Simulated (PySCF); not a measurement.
Structure problem from calculated spectra and properties.

Formula: C4H8O4Si.

| Item | Value |
| --- | --- |
| Rotational structure | rotational constants A, B, C: 4.621, 0.609, 0.545 GHz [PBE0-D3(BJ)/def2-SVP] |
| 13C NMR | chemical shifts (computed TMS as zero) by class: 166.3 (2 C), 20.8 (2 C) ppm [GIAO KT3/pcSseg-1] |
| UV, first state | lowest singlet excitation: 5.92 eV (210 nm, f = 0.001 summed over 2 states within 0.01 eV) [TDDFT CAM-B3LYP/def2-SVPD] |
| Triplet | lowest triplet excitation (Tamm–Dancoff): 5.41 eV [TDA CAM-B3LYP/def2-SVPD] |
| Valence photoelectron | vertical ionisation energy: 10.66 eV [ΔSCF CAM-B3LYP/def2-SVPD] |
| Dipole | 3.54 D [CAM-B3LYP/def2-SVPD] |
| NMR, other nuclei | isotropic shieldings of nuclei other than C and H, by class: -111 (2 O), 108 (2 O), 388 (1 Si) ppm [GIAO KT3/pcSseg-1] |

Gas-phase values; electronic properties from PySCF, density fitting. Levels stand in brackets. The structure is a single PBE0-D3(BJ)/def2-SVP conformer in the gas phase; no vibrational or solvent corrections. NMR classes are plain means over equivalent atoms (diastereotopic ones count apart unless rotation or inversion swaps them), as if these changed places fast.

Task: Give a SMILES that accounts for the data.

Result: Numbering: `[CH3:1][C:2](=[O:3])[O:4][SiH2:5][O:6][C:7]([CH3:8])=[O:9]`. Its formula, C4H8O4Si, gives 2 degrees of unsaturation: 0 rings and 2 π bonds in the structure found. 4 carbons fall into 2 classes; from least to most shielded: carbonyl carbon [C2/C7] (166.3 ppm, 2 C), methyl carbon next to a carbonyl [C1/C8] (20.8 ppm, 2 C). The other shieldings belong to: -111 ppm, carbonyl oxygen [O3/O9]; 108 ppm, oxygen singly bound to a carbonyl carbon [O4/O6]; 388 ppm, oxygen-bound silicon [Si5]. The first electron is taken from the HOMO, whose largest Löwdin shares are 0.35 on a carbonyl oxygen and 0.33 on a carbonyl oxygen. By its constants the optimised geometry is an asymmetric top. Structure: `CC(=O)O[SiH2]OC(C)=O`. Computed isomers that give other values at the same levels: `COC(=O)[SiH2]OC(C)=O` (13C chemical shifts (computed TMS as zero) by class: 169.8 (1 C), 164.6 (1 C), 50.0 (1 C), 20.9 (1 C) ppm). The assignments are read from this structure; whether some other isomer fits the data as well wasn't checked.

Conformer computed: `[CH3:1][C:2](=[O:3])[O:4][SiH2:5][O:6][C:7]([CH3:8])=[O:9]`: C1–C2–O4–Si5 179°, C2–O4–Si5–O6 -179°, O4–Si5–O6–C7 179°, Si5–O6–C7–C8 -179°.

Wall-clock times with 17 atoms in the input: KT3/pcSseg-1 NMR shielding (2 runs), 33 to 35 s each; PBE0-D3(BJ)/def2-SVP geometry optimisation, 1.9 min; TDDFT CAM-B3LYP/def2-SVPD, 4.6 min. They ran on one thread of Arm Neoverse V2. Each time covers all that its run computed. The hosts were shared with other jobs, which can slow a run.
